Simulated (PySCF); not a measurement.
# Polarisability and C₆ of At⁻ (astatine, charge -1)

[Rn], closed-shell 1S. Calculation: PySCF 2.14, in aug-cc-pwCVTZ-PP with ECP60MDF (8s7p6d4f1g, 96 functions); scalar relativity through the core potential. Coupled (time-dependent) response in atomic units; α is the mean over directions.

```tsv
method	mean α (bohr³)	C₆ (like pair)	S(−4)
UHF	69.61	1105	1080
PBE	81.12	1338	1667
PBE0	76.10	1234	1390
wB97X-V	73.48	1176	1276
```

S(−4) is the Cauchy moment in α(ω) = α(0) + S(−4) ω² + …

α(iu) at PBE:

```json
{"u (hartree)": "0", "α(iu) (bohr³)": "81.12"}
{"u (hartree)": "0.0500", "α(iu) (bohr³)": "77.27"}
{"u (hartree)": "0.100", "α(iu) (bohr³)": "68.45"}
{"u (hartree)": "0.200", "α(iu) (bohr³)": "49.83"}
{"u (hartree)": "0.300", "α(iu) (bohr³)": "36.13"}
{"u (hartree)": "0.500", "α(iu) (bohr³)": "20.78"}
{"u (hartree)": "0.750", "α(iu) (bohr³)": "12.32"}
{"u (hartree)": "1.00", "α(iu) (bohr³)": "8.313"}
{"u (hartree)": "1.50", "α(iu) (bohr³)": "4.737"}
{"u (hartree)": "2.00", "α(iu) (bohr³)": "3.174"}
{"u (hartree)": "3.00", "α(iu) (bohr³)": "1.777"}
{"u (hartree)": "5.00", "α(iu) (bohr³)": "0.8026"}
```

For an ion, C₆ is the dispersion term alone; charge-induced terms of lower order in 1/R come first.

Energies and moments cover only the electrons outside the core potential. Spin-orbit coupling, which splits the p, d and f shells strongly at this Z, is absent.
